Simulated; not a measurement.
Reaction (substitution at a C–B bond): `C[B](C)[ZnH]` + `FC1NCO1` → `CN1COC1F` + `C[BH][ZnH]`

Program: an electronic-structure code. Geometries: PBE0-D4/def2-TZVP. ΔE: electronic, gas phase. CCSD(T)/CBS is the MP2 limit (def2-TZVPP, def2-QZVPP) plus CCSD(T) − MP2 in def2-TZVPP, frozen cores. DFT in def2-TZVPP. Scalar relativity is left out up to krypton.

| level | ΔE (eV) |
| --- | --- |
| PBE-D4 | 0.71 |
| ωB97X-V | 0.62 |
| B2PLYP | 0.66 |
| PBE | 0.72 |
| CCSD/def2-TZVPP | 0.64 |
| HF/CBS(def2) | 0.56 |
| MP2/CBS(def2) | 0.69 |
| CCSD/CBS(def2) | 0.66 |

Q: What does CCSD(T)/CBS give? (Best estimate.)

A: the program gave: +0.66 eV. The listed levels differ from it by 0.05, -0.04, 0.00, 0.06, -0.02, -0.10, 0.03, 0.00 eV.

Largest T1 diagnostic among the species: 0.014.

In def2-TZVPP, CCSD(T) changes the Hartree–Fock value by +0.08 eV (the triples alone add +0.01 eV) and MP2 by +0.11 eV.

Wall-clock times of runs on species here: CCSD(T)/def2-TZVPP single point (2 runs), 2.8 to 2.9 min each. They ran on 2 to 4 threads of Arm Neoverse V1 or Intel Xeon Platinum 8488C. Shared hosts; development build.
